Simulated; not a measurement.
System: CH$_{3}$BO, charge 1, doublet. CH3BO+ (parent SMILES B.[C-]#[O+], doublet).
B3LYP-D3(BJ)/def2-TZVP minimum from the program:
```
B
H 1 1.1724
C 1 1.5183 2 125.24
O 3 1.1182 2 153.20 1 180.00
H 1 1.3132 2 119.93 3 -156.14
H 5 0.9205 1 69.48 2 -102.44
```
Charge +1, spin multiplicity 2.

Total energies in cc-pVDZ, 15 correlated electrons, 3 frozen orbitals. Radicals and triplets start from unrestricted determinants; spin-orbit coupling is neglected. Correlated methods leave the cores frozen. No relativity. The spin of CH3BO+ (parent SMILES B.[C-]#[O+], doublet) was assumed, and the state is the lowest solution found for it.

```tsv
method	program	energy (Eh)	minus CCSDT(Q) (mEh)
HF	unnamed code	-138.79400	424.94
MP2	unnamed code	-139.17968	39.25
CCSD	unnamed code	-139.20195	16.98
CCSD(T)	unnamed code	-139.21653	2.41
CCSDT(Q)	unnamed code	-139.21893	0.00
```

Rough core times of the program's runs on a shared machine: CCSD(T) under 20 s, CCSDT(Q) 90 s.
